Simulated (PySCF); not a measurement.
Compound: C₄H₂F₃N₃O.
SMILES with atom numbers: `[O:1]=[C:2]([c:3]1[n:4][cH:5][nH:6][n:7]1)[C:8]([F:9])([F:10])[F:11]` (hydrogens: H12 on C5; H13 on N6)

A PySCF run (density fitting, gas phase, GFN2-xTB geometry) gave HOMO -6.60 eV, LUMO -3.14 eV, dipole 6.10 D and E = -701.465 Eh.

Question: Which of these levels was it?
A. PBE0/pcSseg-1
B. HSE06/ANO-RCC-VDZP
C. X3LYP/6-311G**
D. KT3/def2-SVP
E. wB97X-D/def2-SVPD

Answer: D. It is KT3/def2-SVP. All candidates on this geometry:

```tsv
level and settings	kind	basis functions	SCF cycles	E (Eh)	HOMO (eV)	LUMO (eV)	dipole (D)
KT3/def2-SVP, energy threshold 1e-07 Eh	GGA	164	13	-701.4649	-6.60	-3.14	6.10
HSE06/ANO-RCC-VDZP, grid level 1	screened hybrid, exact exchange at short range	164	12	-692.1776	-8.06	-2.90	6.65
X3LYP/6-311G**	global hybrid	210	15	-692.5504	-8.06	-2.40	6.38
PBE0/pcSseg-1	global hybrid	197	15	-691.8394	-8.45	-2.46	6.49
wB97X-D/def2-SVPD	range-separated hybrid	248	15	-691.9167	-10.49	-0.82	6.56
```

The nearest other candidate, by the summed differences of HOMO and LUMO, is HSE06/ANO-RCC-VDZP: its HOMO differs by -1.46 eV and its LUMO by +0.24 eV. wB97X-D ran without the empirical dispersion term, which would shift the total energy alone. Cycle counts include a coarse-grid stage where the run had one. All basis functions are spherical, in the Pople sets too. KT3 was designed for NMR shieldings or shifts; total energies of different functionals aren't comparable. ANO-RCC sets were contracted for a scalar-relativistic Hamiltonian, but ran non-relativistically here.

Conformer computed: `[O:1]=[C:2]([c:3]1[n:4][cH:5][nH:6][n:7]1)[C:8]([F:9])([F:10])[F:11]`: O1–C2–C3–N4 180°, O1–C2–C8–F9 -120°.

Cost: 5 timed runs behind this (inputs of 13 atoms) took 32 to 84 s of wall time each (median 44 s), on one thread of Intel Xeon Platinum 8488C. Among them: KT3/def2-SVP NMR shielding, 32 s; PBE0/pcSseg-1 NMR shielding, 37 s; X3LYP/6-311G** indirect spin-spin coupling, 44 s; wB97X-D/def2-SVPD indirect spin-spin coupling, 72 s. The times give a sense of scale, and aren't a controlled comparison. The hosts were shared with other jobs, which can slow a run.
